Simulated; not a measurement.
Reaction (ligand exchange at a B–O bond): `CB(Cl)O[SiH3]` + `CC(=O)O` → `CB(Cl)OC(C)=O` + `O[SiH3]`

Gas-phase electronic energies from the program, PBE0-D4/def2-TZVP geometries. CBS: MP2 limit from def2 TZ/QZ plus the TZ coupled-cluster correction, frozen cores. DFT in def2-TZVPP. B3LYP here is the variant with VWN-RPA as its local correlation; programs differ in this. One conformer a species, not always the lowest.

`CB(Cl)O[SiH3]`:

Cartesian coordinates in Å:
```
C 0.619 1.512 -1.282
B -0.177 0.535 -0.367
Cl -1.939 0.780 -0.159
O 0.399 -0.491 0.280
Si -0.213 -1.656 1.300
H 0.517 2.540 -0.921
H 1.678 1.259 -1.332
H 0.205 1.509 -2.295
H 0.943 -2.500 1.681
H -0.802 -1.021 2.503
H -1.230 -2.469 0.592
```

`CC(=O)O`:

Cartesian coordinates in Å:
```
C 0.828 -0.039 0.485
C -0.397 0.303 -0.301
O -0.682 1.389 -0.726
O -1.181 -0.775 -0.492
H 0.542 -0.449 1.455
H 1.399 -0.809 -0.037
H 1.436 0.852 0.619
H -1.944 -0.472 -1.003
```

`CB(Cl)OC(C)=O`:

```xyz
13

C     0.283    0.128    2.114
B     1.104    0.434    0.833
Cl    2.719    1.136    0.946
O     0.692    0.233   -0.462
C    -0.391   -0.513   -0.835
C    -0.878   -0.104   -2.185
O    -0.838   -1.391   -0.162
H    -0.794    0.210    1.957
H     0.589    0.757    2.950
H     0.466   -0.914    2.399
H    -1.720   -0.725   -2.479
H    -0.065   -0.200   -2.909
H    -1.168    0.948   -2.169
```

`O[SiH3]`:

```xyz
6

O     0.030    1.265   -0.205
Si   -0.166   -0.339    0.117
H     0.865    1.547   -0.579
H    -0.040   -1.167   -1.114
H    -1.528   -0.477    0.680
H     0.840   -0.829    1.101
```

```csv
level,ΔE (kcal/mol),difference from CCSD(T)/CBS
PBE-D4,10.4,0.6
r2SCAN-D4,10.3,0.5
B2PLYP,10.1,0.3
PBE,10.5,0.7
PBE0,10.5,0.7
B3LYP,10.3,0.5
MP2/def2-TZVPP,9.8,0.0
MP2/def2-QZVPP,9.9,0.1
HF/CBS(def2),10.5,0.7
MP2/CBS(def2),10.0,0.2
CCSD(T)/CBS,9.8,0
```

Largest T1 diagnostic among the species: 0.015.

CCSD(T)/CBS has its own doubt, a few kJ/mol and more with outer-core shells, so smaller differences from it don't rank the levels.

Wall times of runs on species here (6 to 13 atoms): PBE-D4/def2-TZVPP single point (4 runs), 1.1 to 2.9 s each on 2 to 4 threads, plus one NVIDIA H100 GPU for one of the runs; r2SCAN-D4/def2-TZVPP single point (4 runs), 1.6 to 5.5 s each on 2 to 4 threads, plus one NVIDIA H100 GPU for one of the runs; CCSD(T)/def2-TZVPP single point (4 runs), 4.3 s to 2.9 min each on 2 to 4 threads, plus one NVIDIA H100 GPU for one of the runs; PBE0-D4/def2-TZVP vibrational analysis (3 runs), 22 s to 2.5 min each on 2 to 4 threads. The processor was AMD EPYC 7R13 (where recorded). Some hosts and some GPUs were shared with other jobs. The program was a development build.
